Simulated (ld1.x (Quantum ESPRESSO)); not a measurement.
Building the TM potential for protactinium (BLYP, scalar-relativistic).

ld1.x (Quantum ESPRESSO) 7.5 input, shortened:

```
&input
   title='Pa', zed=91., rel=1, dft='BLYP', iswitch=3,
   config='[Rn] 5f2 6d1 7s2 7p0'
 /
 &inputp
   pseudotype=2, tm=.true., lloc=0,
   nlcc=.true., new_core_ps=.true., rcore=0.90
 /
4
6P  2  1   6.00   0.00  2.25  2.25  0.0
6D  3  2   1.00   0.00  2.80  2.80  0.0
5F  4  3   2.00   0.00  2.00  2.00  0.0
7S  1  0   2.00   0.00  4.82  4.82  0.0
 &test
   configts(1)='5f2 6p6 6d1 7s2 7p0'
 /
```

Calculated quality:

```json
{"Cutoffs needed": "70 Ry and 80 Ry (the cutoffs (Ry, on a coarse ladder) from which the occupation-weighted sum of valence levels, in a spherical-Bessel basis at the reference potential, stays within 10 and 1 mRy of its value at 400 Ry)", "Ghost test": "no extra level below or beside the all-electron valence levels (p, d, f, s tested) (spherical-Bessel basis up to 400 Ry, 20 bohr box)", "Largest excitation error": "-612 meV (all-electron minus pseudo) for 5f1 6p6 6d0 7s0 7p0, out of 7 test configurations"}
```

Generation and tests took about 2.9 s on one core of a shared server CPU.
